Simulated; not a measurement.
Consider the substitution at a C–N bond: `NCB(O)O` + HI → `OB(O)CI` + NH₃.

Calculated with an electronic-structure code (gas phase, PBE0-D4/def2-TZVP geometries, no zero-point term in ΔE). CBS: MP2 limit from def2 TZ/QZ plus the TZ coupled-cluster correction, frozen cores. This one scheme is used for every species. DFT in def2-TZVPP. Elements past krypton have def2 core potentials. For I outer-core shells are correlated without core-valence functions, which leaves a few kJ/mol of doubt a bond. Each species was taken in one conformer, which may not be the lowest.

```csv
level,ΔE (kJ/mol)
PBE0,-15.3
MP2/def2-QZVPP,-33.5
SCS-MP2/def2-QZVPP,-30.4
CCSD/CBS(def2),-26.3
```

Problem. What does CCSD(T)/CBS give? (Estimate.)

Solution. Computed: -28.8 kJ/mol. The listed levels differ from it by 13.5, -4.7, -1.6, 2.5 kJ/mol.

Largest T1 diagnostic among the species: 0.012.

In def2-TZVPP, CCSD(T) changes the Hartree–Fock value by −4.7 kJ/mol (the triples alone add −2.5 kJ/mol) and MP2 changes it by −12.2 kJ/mol. The D4 term adds −4.4 kJ/mol with B3LYP and −2.3 kJ/mol with PBE0; it sums over pairs of atoms, weighted by their polarisabilities, and B3LYP, whose exchange is more repulsive, gets the larger term.

B3LYP here is the variant with VWN-RPA as its local correlation; programs differ in this.

CCSD(T)/CBS has its own doubt, a few kJ/mol and more with outer-core shells, so smaller differences from it don't rank the levels.

Wall times of runs on species here (2 to 11 atoms): PBE0-D4/def2-TZVPP single point (4 runs), 0.35 to 2.2 s each; CCSD(T)/def2-TZVPP single point (4 runs), 0.8 s to 2.8 min each. They ran on 2 to 4 threads of various AMD EPYC processors (where recorded). Some hosts were shared, so the times are rough. The program was a development build.
